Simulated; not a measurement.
All-electron atom: Mt I in [Rn] 5f14 6d8 7s1 (a chosen configuration; the ground configuration is not known).

All-electron calculation, scalar-relativistic Kohn-Sham, SCAN, spin-polarised, spherical densities, finite nucleus; open shells are filled with parallel spins first (spin-orbit coupling, left out, can overturn this in heavy ions); meta-GGA in the generalised Kohn-Sham scheme; Fermi nuclear charge, rms radius 6.02 fm (estimated from 0.836 A^(1/3) + 0.57 fm). Program: a radial shooting solver on a logarithmic mesh with Libxc functionals.

Energy parts (eV):
total: -1186302.16
kinetic: 1534508.47
electron-nucleus: -3129886.38
Hartree: 426732.77
exchange-correlation: -17657.03

Orbitals (lengths in bohr, moments of r in powers of bohr; r(90%) holds 90 % of the orbital's charge):
1s up: occ. 1; eigenvalue (eV) -178641.1; r(90%) 0.0196
1s down: occ. 1; eigenvalue (eV) -178641.1; r(90%) 0.0196
2s up: occ. 1; eigenvalue (eV) -35921.53; r(90%) 0.0685
2s down: occ. 1; eigenvalue (eV) -35921.48; r(90%) 0.0685
2p up: occ. 3; eigenvalue (eV) -27506.21; r(90%) 0.0708
2p down: occ. 3; eigenvalue (eV) -27506.16; r(90%) 0.0708
3s up: occ. 1; eigenvalue (eV) -9566.006; r(90%) 0.166
3s down: occ. 1; eigenvalue (eV) -9565.986; r(90%) 0.166
3p up: occ. 3; eigenvalue (eV) -7305.993; r(90%) 0.182
3p down: occ. 3; eigenvalue (eV) -7305.969; r(90%) 0.182
3d up: occ. 5; eigenvalue (eV) -5847.743; r(90%) 0.173
3d down: occ. 5; eigenvalue (eV) -5847.700; r(90%) 0.173
4s up: occ. 1; eigenvalue (eV) -2692.920; r(90%) 0.344
4s down: occ. 1; eigenvalue (eV) -2692.855; r(90%) 0.344
4p up: occ. 3; eigenvalue (eV) -1959.596; r(90%) 0.386
4p down: occ. 3; eigenvalue (eV) -1959.547; r(90%) 0.386
4d up: occ. 5; eigenvalue (eV) -1401.748; r(90%) 0.407
4d down: occ. 5; eigenvalue (eV) -1401.683; r(90%) 0.407
4f up: occ. 7; eigenvalue (eV) -873.1912; r(90%) 0.402
4f down: occ. 7; eigenvalue (eV) -873.1209; r(90%) 0.402
5s up: occ. 1; eigenvalue (eV) -673.7880; r(90%) 0.674
5s down: occ. 1; eigenvalue (eV) -673.6524; r(90%) 0.674
5p up: occ. 3; eigenvalue (eV) -433.1639; r(90%) 0.778
5p down: occ. 3; eigenvalue (eV) -433.0772; r(90%) 0.778
5d up: occ. 5; eigenvalue (eV) -232.5366; r(90%) 0.899
5d down: occ. 5; eigenvalue (eV) -232.4315; r(90%) 0.899
5f up: occ. 7; eigenvalue (eV) -48.8114; r(90%) 1.18
5f down: occ. 7; eigenvalue (eV) -48.5276; r(90%) 1.18
6s up: occ. 1; eigenvalue (eV) -109.8288; r(90%) 1.42
6s down: occ. 1; eigenvalue (eV) -109.1941; r(90%) 1.42
6p up: occ. 3; eigenvalue (eV) -49.5427; r(90%) 1.82
6p down: occ. 3; eigenvalue (eV) -48.7116; r(90%) 1.82
6d up: occ. 5; eigenvalue (eV) -5.6965; r(90%) 3.17
6d down: occ. 3; eigenvalue (eV) -4.4698; r(90%) 3.16
7s up: occ. 1; eigenvalue (eV) -8.2794; r(90%) 4.02

The highest occupied level is 6d down at -4.470 eV. Summed over all electrons, <r^2> = 80.39 bohr^2, which gives a Langevin (diamagnetic) susceptibility term of -63.7 x 10^-6 cm^3/mol. The density falls to 0.001 e/bohr^3 at r = 4.50 bohr. The electron density at the nucleus is 3.073e+07 e/bohr^3 (large components only).

Empty levels of this run are not shown, since the potential may be unsettled where no density lies.

Time and hardware: the run behind this took 0.34 s (wall time) on one thread (processor not recorded).
